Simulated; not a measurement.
Input for the program:
Input:
```yaml
crystal:
  periodic: [false, false, false]
  atoms:
    - {symbol: C, position_ang: [-0.05075687, 0.03312616, -0.00106988]}
    - {symbol: O, position_ang: [0.11377432, 1.30478316, -0.05777828]}
    - {symbol: O, position_ang: [-1.23877575, -0.41055690, 0.02708311]}
    - {symbol: H, position_ang: [-1.95695509, 0.25637179, 0.00329567]}
    - {symbol: C, position_ang: [1.04903561, -0.93384435, 0.03298616]}
    - {symbol: H, position_ang: [2.03083415, -0.46821058, 0.00540150]}
    - {symbol: H, position_ang: [0.96274621, -1.55815232, 0.92681972]}
    - {symbol: H, position_ang: [0.94995395, -1.63357894, -0.80169884]}
    - {symbol: H, position_ang: [1.02375979, 1.65406907, -0.07975445]}
basis:
  gaussian:
    orbitals: def2-SVP
total_charge: 1
magnetization: {spin_polarized: false}
correlation: {method: ccsd, electrons: outside_noble_gas}
```

**Question.** Give the T1 diagnostic at the level CCSD/def2-SVP run with an electronic-structure code.

**Answer.** 0.015

**Question.** Predict the total energy from CCSD/def2-SVP.

**Answer.** -228.619192 Ha

**Question.** What is the computed MP2 correlation energy (CCSD/def2-SVP)?

**Answer.** -0.6290 Eh

**Question.** Estimate the coupled-cluster correlation energy (without the perturbative part) that CCSD/def2-SVP returns for this input.

**Answer.** -0.6596 Eh

**Question.** Give the number of basis functions at the level CCSD/def2-SVP.

**Answer.** 81
